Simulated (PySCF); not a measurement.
C₆ coefficients of unlike pairs at B3LYP

Calculated with PySCF 2.14 from the dipole response of each species, C₆(A,B) = (3/π) ∫ α_A(iu) α_B(iu) du, in atomic units, from isotropic polarisabilities. For ions this is the dispersion term alone; charge-induced terms of lower order in 1/R come first.

| species | configuration | basis | relativity | α (bohr³) | C₆ (like pair) |
| --- | --- | --- | --- | --- | --- |
| P³⁺ | [Ne] 3s2 (1S) | dyall-av3z (19s12p3d2f) | spin-free X2C | 6.536 | 16.17 |
| Ra | [Rn] 7s2 (1S) | aug-cc-pVTZ-X2C (10s9p7d4f) | spin-free X2C | 234.8 | 4580 |
| Ga⁺ | [Ar] 3d10 4s2 (1S) | aug-cc-pVTZ-DK (7s6p4d2f) | spin-free X2C | 17.33 | 84.11 |
| Sn³⁺ | [Kr] 4d10 5s1 (2S) | aug-cc-pwCVDZ-PP with ECP28MDF (6s5p4d1f) | core potential | 8.550 | 30.80 |

Q: Estimate C₆ for Ga⁺ with P³⁺.

A: The integral gives 36.58. The combination rule 2 C_A C_B / (C_A α_B/α_A + C_B α_A/α_B) gives 36.47 and the geometric mean 36.88.

No spin-orbit coupling is included.

The other pairs:

```json
{"pair": "Ra, P³⁺", "C₆": "222.6"}
{"pair": "Sn³⁺, Ga⁺", "C₆": "48.67"}
{"pair": "Ga⁺, Ra", "C₆": "542.8"}
{"pair": "Sn³⁺, Ra", "C₆": "292.1"}
{"pair": "Sn³⁺, P³⁺", "C₆": "21.68"}
```
